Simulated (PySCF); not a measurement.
**Correlation energy of Cm⁸²⁺ (curium, charge +82)**

[Ne] 3s2 3p2, high-spin 3P determinant. Computed with PySCF 2.14 in an uncontracted even-tempered set (16 s from 30 bohr⁻², ratio 2.5; 13 p from 39 bohr⁻², ratio 2.5; 4 d from 150 bohr⁻², ratio 2.7; 4 f from 220 bohr⁻², ratio 2.7), with the spin-free X2C one-electron Hamiltonian (Gaussian nucleus). Frozen: 1s2; 12 electrons correlated; the 18 highest virtual orbitals of each spin left out.

MP2 pair energies summed by pair of shells (mhartree):

| pair | energy | share (%) |
| --- | --- | --- |
| 2p-2p | -228.19 | 40.3 |
| 3s-3p | -71.84 | 12.7 |
| 2s-2p | -71.70 | 12.7 |
| 2p-3s | -61.46 | 10.8 |
| 2p-3p | -55.83 | 9.9 |
| 3s-3s | -33.89 | 6.0 |
| 2s-2s | -13.87 | 2.4 |
| 3p-3p | -10.20 | 1.8 |
| 2s-3s | -10.05 | 1.8 |
| 2s-3p | -9.56 | 1.7 |

Total MP2 correlation energy: -566.58 mhartree.

At this charge the one-electron X2C treatment keeps the bare 1/r₁₂, with no two-electron picture change or Breit term. The effect here is smaller than on the frozen 1s shell; and a scalar Hamiltonian misses the large spin-orbit splitting of the p shells, which matters for ns² → np² pairs.

Spin-orbit coupling is strong in this species, so the high-spin LS determinant is a model state.
